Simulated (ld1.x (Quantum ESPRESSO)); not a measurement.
**How hard is this Co (Z = 27) PAW potential?**

* Element: Co (Z = 27)
* Generator: ld1.x (Quantum ESPRESSO) 7.5
* Type: PAW
* Functional: Wu–Cohen
* Relativity: scalar-relativistic
* Frozen core: [Ar]
* Valence charge: 9
* Reference configuration: 3d7 4s0 4p0 (charge +2)
* Partial waves: 4s (bound, empty): rcut 1.50, rcutus 1.80 bohr; 4s channel at -1.05 Ry: rcut 1.50, rcutus 1.80 bohr; 4p (bound, empty): rcut 2.35, rcutus 2.55 bohr; 4p channel at -0.3 Ry: rcut 2.35, rcutus 2.55 bohr; 3d (bound): rcut 1.05, rcutus 1.10 bohr; 3d channel at -0.95 Ry: rcut 1.05, rcutus 1.10 bohr
* Local potential: all-electron potential smoothed inside 1.85 bohr (lloc = -1)
* Core correction: Bessel-smoothed model core inside 0.50 bohr
* Augmentation charge: PSQ, inside the norm-conserving radii

The pseudo-atom Hamiltonian at the reference potential is diagonalised in spherical Bessel functions j_l(qr) that vanish at 20 bohr, with q² up to the cutoff. All-electron valence levels (Ry): 4s -1.5235, 4p -1.0631, 3d -1.9889.

**Question.** How do the lowest levels (Ry) of each channel move with the cutoff, and are there ghosts?

**Answer.**

| cutoff (Ry) | s #1 | s #2 | p #1 | p #2 | d #1 | f #1 | f #2 | Σ f·Δε (mRy) |
| --- | --- | --- | --- | --- | --- | --- | --- | --- |
| 8 | -2.0976 | -1.4615 | -1.0628 | -0.4289 | -0.6794 | -0.2710 | -0.1538 | 9166.9 |
| 21 | -4.2383 | -1.5232 | -1.0631 | -0.4289 | -0.8781 | -0.2711 | -0.1540 | 7776.2 |
| 40 | -4.2619 | -1.5235 | -1.0631 | -0.4289 | -1.5824 | -0.2711 | -0.1540 | 2846.3 |
| 70 | -4.2632 | -1.5235 | -1.0631 | -0.4289 | -1.9765 | -0.2711 | -0.1540 | 87.6 |
| 110 | -4.2635 | -1.5235 | -1.0631 | -0.4289 | -1.9879 | -0.2711 | -0.1540 | 7.3 |
| 200 | -4.2636 | -1.5235 | -1.0631 | -0.4289 | -1.9889 | -0.2711 | -0.1540 | 0.4 |
| 400 | -4.2636 | -1.5235 | -1.0631 | -0.4289 | -1.9890 | -0.2711 | -0.1540 | 0.0 |

Result: ghost state, extra bound levels that the all-electron valence spectrum of the same l lacks: s at -58.0 eV (a true bound ghost makes a file unfit for plane-wave use); 10 mRy is reached at 90 Ry and 1 mRy at 160 Ry.

5 of 7 tests not solved or not reliable.

The calculation behind this took 1.9 s of wall time on one thread (processor not recorded).
